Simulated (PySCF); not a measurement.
## Electronic structure of At²⁺ (astatine, charge +2) at the PBE level

Configuration: [Xe] 4f14 5d10 6s2 6p3, high-spin 4S determinant. Calculation: PySCF 2.14, in x2c-TZVPPall with one added diffuse shell each of s, p, d, f type (12s8p7d4f, 99 functions); the spin-free X2C one-electron Hamiltonian (Gaussian nucleus).

```json
{"Total energy": "-22872.64 hartree", "One-electron energy": "-31157.20 hartree", "Hartree (Coulomb) energy": "8705.24 hartree", "Exchange-correlation energy": "-420.68 hartree", "⟨S²⟩": "3.7510", "⟨L²⟩": "0.000", "Sum of ⟨r⟩": "45.26 bohr", "Sum of ⟨r²⟩": "54.27 bohr²", "Langevin diamagnetic susceptibility": "-43.0 ×10⁻⁶ cm³/mol", "Time after the integrals": "roughly 6 core-seconds"}
```

| shell | electrons | mean orbital energy (hartree) | rms radius, mean of both spins (bohr) |
| --- | --- | --- | --- |
| 1s α | 1 | -3510.12098 | 0.0172 |
| 1s β | 1 | -3510.11852 | 0.0172 |
| 2s α | 1 | -636.81654 | 0.0695 |
| 2s β | 1 | -636.81558 | 0.0695 |
| 2p α | 3 | -545.06243 | 0.0644 |
| 2p β | 3 | -545.06060 | 0.0644 |
| 3s α | 1 | -155.94747 | 0.177 |
| 3s β | 1 | -155.94597 | 0.177 |
| 3p α | 3 | -129.76841 | 0.181 |
| 3p β | 3 | -129.76669 | 0.181 |
| 3d α | 5 | -102.80814 | 0.165 |
| 3d β | 5 | -102.80659 | 0.165 |
| 4s α | 1 | -37.26089 | 0.386 |
| 4s β | 1 | -37.25841 | 0.386 |
| 4p α | 3 | -28.62863 | 0.413 |
| 4p β | 3 | -28.62599 | 0.413 |
| 4d α | 5 | -18.60777 | 0.437 |
| 4d β | 5 | -18.60479 | 0.437 |
| 4f α | 7 | -7.83589 | 0.455 |
| 4f β | 7 | -7.83257 | 0.455 |
| 5s α | 1 | -7.52086 | 0.836 |
| 5s β | 1 | -7.51387 | 0.836 |
| 5p α | 3 | -5.01637 | 0.947 |
| 5p β | 3 | -5.00921 | 0.947 |
| 5d α | 5 | -2.15240 | 1.20 |
| 5d β | 5 | -2.13540 | 1.20 |
| 6s α | 1 | -1.39412 | 2.00 |
| 6s β | 1 | -1.31744 | 2.00 |
| 6p α | 3 | -0.88582 | 2.48 |

Spin-orbit coupling, which splits the p, d and f shells strongly at this Z, is absent. Spin-orbit coupling is strong in this species (close to jj coupling), so the high-spin LS determinant is a model state, not a physical level.

Densities and radii are taken from the X2C orbitals without a picture-change correction, which distorts them close to the nucleus.
